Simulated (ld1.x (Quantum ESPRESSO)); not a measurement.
Scattering properties, TM potential for astatine

- Element: astatine
- Generator: ld1.x (Quantum ESPRESSO) 7.5
- Type: norm-conserving Troullier–Martins (Kleinman–Bylander form)
- Functional: LDA (PZ)
- Relativity: scalar-relativistic
- Frozen core: [Xe] 4f14 5d10
- Valence charge: 7
- Reference configuration: 6s2 6p5
- Partial waves: 6s (bound): rc 1.85 bohr; 6p (bound): rc 2.10 bohr
- Local potential: all-electron potential smoothed inside 1.95 bohr (lloc = -1)
- Core correction: a·sin(br)/r model core inside 1.70 bohr

The phase is arctan(r·u′/u) with u = r·R(r), unwrapped; energies in Ry, scanned from -3 to 5 Ry. A pole is an energy at which the radial function vanishes at the test radius. The pseudo phase is shifted by a multiple of π to meet the all-electron one at the reference energy, and phase errors are pseudo minus all-electron; the curves can meet again beyond the range given. Levels narrower than the energy grid can be missing from the lists of poles. Where the grid stepped over a known ghost or core level, its pole and its step of π were put in at the level’s energy.

**Question.** For each channel, where are the poles, and over which energies does the pseudopotential scatter like the atom?

**Answer.**

```json
{"channel": "s", "radius (bohr)": "2.31", "reference energy (Ry)": "-1.45", "poles, all-electron": "0.19", "poles, pseudo": "-1.66, 0.25", "unbroken range about the reference energy with phases within 0.05 rad": "-1.6 to 5.0", "phase error 1 Ry above the reference energy (rad)": "+0.006"}
{"channel": "p", "radius (bohr)": "2.31", "reference energy (Ry)": "-0.50", "poles, all-electron": "2.45", "poles, pseudo": "1.56, 3.95", "unbroken range about the reference energy with phases within 0.05 rad": "below 1.2", "phase error 1 Ry above the reference energy (rad)": "-0.021"}
```

Note: ghost states, extra bound levels that the all-electron valence spectrum of the same l lacks: s at -22.5 eV, d at -8.0 eV. A true bound ghost makes a file unfit for plane-wave use.

Phases in the p channel:

```
E (Ry)  all-electron  pseudo
 -3.00         1.240   1.234
 -2.52         1.186   1.180
 -2.04         1.103   1.095
 -1.56         0.954   0.946
 -1.08         0.640   0.632
 -0.60        -0.069  -0.070
 -0.12        -0.836  -0.842
  0.36        -1.193  -1.211
  0.84        -1.358  -1.391
  1.32        -1.452  -1.511
  1.80        -1.513  -1.653
  2.28        -1.558  -2.978
  2.76        -1.594  -4.527
  3.24        -1.625  -4.641
  3.72        -1.655  -4.694
  4.20        -1.685  -4.730
  4.68        -1.717  -4.760
```

Run time: the calculation behind this took 2.4 s of wall time on one thread (processor not recorded).
